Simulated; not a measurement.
Effect of the nuclear size on neutral californium, [Rn] 5f10 7s2. All-electron calculation, Dirac Kohn-Sham, BLYP, spin-unpolarised, spherical densities, finite nucleus; open shells are shared between the two j in proportion to 2j + 1; Fermi nuclear charge, rms radius 5.84 fm. Program: a radial shooting solver on a logarithmic mesh with Libxc functionals. The rms radius is varied about that value; shifts are against it.

rms radius (fm),total energy shift (eV),density at nucleus (e/bohr^3),1s1/2 shift (meV),2s1/2 shift (meV),6s1/2 shift (meV),7s1/2 shift (meV),5f7/2 shift (meV),7p1/2 (empty) shift (meV)
5.1189,-152,1.122e+07,-57800,-10400,-34.3,-1.57,4.80,0.880
5.5572,-61.1,1.063e+07,-23200,-4170,-13.7,-0.628,1.92,0.352
5.8435,0,1.028e+07,0.000,0.000,0.000,0.000,0.000,0.000
6.1415,64.7,9.948e+06,24500,4420,14.5,0.664,-2.04,-0.373
6.7901,209,9.309e+06,79300,14300,47.0,2.15,-6.59,-1.21

Slopes of the eigenvalues against <r^2> in GHz/fm^2, as finite differences over the two radii next to the reference (eigenvalue slopes, not the field-shift constants of lines): 1s1/2 1690000, 2s1/2 304000, 6s1/2 1000, 7s1/2 45.7, 5f7/2 -140, 7p1/2 (empty) -25.7.

Timing: 5 timed runs behind this took 0.29 to 0.3 s of wall time each (median 0.3 s), on one thread (processor not recorded).
